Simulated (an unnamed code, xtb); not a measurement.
## Relative energy of two structures of ClH2OSiSn

Structure X: a doublet given by its coordinates. Structure Y: a doublet given by its coordinates. Both are isolated molecules in the gas phase, relaxed with PBE0-D3(BJ)/def2-SVP.

X (Å):

| atom | x (Å) | y (Å) | z (Å) |
| --- | --- | --- | --- |
| Cl | -3.0205 | 1.6372 | -1.9016 |
| O | -1.3628 | -1.6705 | 1.3927 |
| Si | -2.0163 | -0.5078 | 0.3984 |
| Sn | -1.3235 | -0.1108 | -2.0473 |
| H | -1.6944 | -1.7358 | 2.2946 |
| H | -3.0607 | 0.2478 | 1.1764 |

Close contacts (Å): Cl1–Sn4 2.44, O2–Si3 1.66, Si3–Sn4 2.57, O2–H5 0.96, Si3–H6 1.51.

Y (Å):

```xyz
6

Cl   -1.2722   -0.6273    2.6278
O    -1.4801    0.4831   -0.5272
Si   -0.3297    1.5959   -0.2085
Sn   -2.6404    0.7641    1.2191
H     1.0079    1.1189    0.2379
H    -0.2541    2.7548   -1.1439
```

Close contacts (Å): Cl1–Sn4 2.41, O2–Si3 1.63, O2–Sn4 2.12, Si3–Sn4 2.84, Si3–H5 1.49, Si3–H6 1.49.

Problem. Estimate which is lower in electronic energy at CCSD(T)/def2-SVP + ΔMP2/def2-TZVPP, and by roughly how much.

Solution. The CCSD(T)/def2-SVP + ΔMP2/def2-TZVPP calculation puts structure Y lower, by 0.142 eV.

Level by level:

```tsv
level	geometry	E(Y) − E(X) (eV)	departure from the last row (eV)	job, with rough time for the two
GFN2-xTB	GFN2-xTB	−0.331	−0.190	optimisation
HF/STO-3G	GFN2-xTB	+0.229	+0.371	single point, 5 s
r2SCAN-D4/def2-SVP	GFN2-xTB	−0.031	+0.111	single point, 5.9 s
PBE0-D3(BJ)/def2-SVP	PBE0-D3(BJ)/def2-SVP	−0.005	+0.137	optimisation, 2.1 min
HF/def2-SVP	PBE0-D3(BJ)/def2-SVP	−0.091	+0.051	part of the CCSD(T) run
MP2/def2-SVP	PBE0-D3(BJ)/def2-SVP	−0.253	−0.111	part of the CCSD(T) run
CCSD(T)/def2-SVP	PBE0-D3(BJ)/def2-SVP	−0.174	−0.032	single point
CCSD(T)/def2-SVP + ΔMP2/def2-TZVPP	PBE0-D3(BJ)/def2-SVP	−0.142		single point, 62 s
```

HF/STO-3G puts the two in the other order. PBE0-D3(BJ)/def2-SVP finds them nearly level. The largest departure from CCSD(T)/def2-SVP + ΔMP2/def2-TZVPP is that of HF/STO-3G, 0.371 eV. The last row adds to CCSD(T) the change of the MP2 difference between the two basis sets, here +0.032 eV.

With harmonic frequencies from PBE0-D3(BJ)/def2-SVP (ideal gas, rigid rotor, one conformer each, 298.15 K, 1 atm): on the last row, ΔE + ΔZPE = −0.208, ΔH = −0.219, ΔG = −0.189 eV.

Open shells are spin-unrestricted, with notable spin contamination under HF/STO-3G. The correlated steps freeze 15 core orbitals; the filled d shell of Sn is correlated, in a basis made for valence electrons. Atoms past krypton carry core potentials in the def2 sets, other sets are all-electron and non-relativistic, and no spin–orbit term is included. Mirror images aren't counted in ΔG. Codes used: unnamed code, xtb 6.7.1; the last row on 2 threads of Intel(R) Xeon(R) Platinum 8259CL CPU @ 2.50GHz (Skylake/Cascade Lake) on a shared host.
